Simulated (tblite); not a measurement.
C4H11N3Si2.
Structure used (GFN2-xTB), in Å, numbered top down from 1:
```
atom  x, y, z in Å
C1    -2.6505   -1.3742   -0.1581
Si2   -1.7877    0.2353   -0.6749
C3    -2.0064    1.6332    0.5825
N4    -0.0497   -0.1083   -0.7081
N5     0.4712   -0.9576   -1.5808
C6     1.7586   -0.9825   -1.3135
C7     2.0134   -0.1091   -0.2333
Si8    3.6168    0.3236    0.6249
N9     0.8453    0.4153    0.1095
H10   -2.3742   -1.6626    0.8534
H11   -3.7306   -1.2713   -0.1884
H12   -2.3756   -2.1903   -0.8204
H13   -2.1188    0.6190   -2.0520
H14   -1.4820    2.5300    0.2678
H15   -3.0547    1.8855    0.7070
H16   -1.6096    1.3520    1.5539
H17    2.4433   -1.5912   -1.8677
H18    3.4126    0.3473    2.0725
H19    4.0845    1.6290    0.1523
H20    4.5888   -0.7125    0.2607
```

All values are computed: GFN2-xTB (tblite) harmonic vibrations without scaling, gas phase. Errors from tens to a few hundred cm⁻¹ against measured bands are possible. Modes of hydrogen on silicon can be 10 to 20 % off. One conformer, not necessarily the lowest. The optimisation stopped once no atom felt more than 0.01 eV/Å.

Lowest wavenumbers of the output (negative numbers stand for imaginary wavenumbers):
```
mode    cm-1
  1     -30.7
  2     -13.1
  3      69.2
  4      79.1
  5      83.3
  6     122.5
  7     152.3
  8     163.1
  9     184.3
 10     235.6
 11     257.5
 12     396.8
 13     522.4
 14     531.4
 15     553.3
```

Problem. Is this structure a minimum?

Solution. Not by this Hessian. 1 mode is imaginary beyond 20i (31i cm⁻¹), and 1 more slightly so (13.1i). The curvature is small, so loose convergence or finite differences may be the whole cause.

Problem. Which atoms move in the imaginary modes?

Solution. 31i: H19 (Si–H hydrogen) 32 %, H20 (Si–H hydrogen) 32 %, H18 (Si–H hydrogen) 31 %; 13i: C1 (Si-methyl carbon) 23 %, N5 (pyridine-type nitrogen) 16 %, C6 (aromatic CH next to a ring nitrogen) 11 %, C3 (Si-methyl carbon) 10 %. These are shares of the mass-weighted motion.

Problem. What is the remedy?

Solution. Step along such a mode in both directions, optimise again with tighter thresholds and repeat the frequencies. The zero-point energy of this point (89.7 kcal/mol) counts the 52 real modes alone, and thermal corrections from it aren't those of a minimum.

Run time: the GFN2-xTB harmonic vibrations run behind this (20 atoms in its input) took 0.98 s of wall time on one thread of Arm Neoverse V1, with a peak memory of 0.18 GiB. The host was shared with other jobs, which can slow a run.
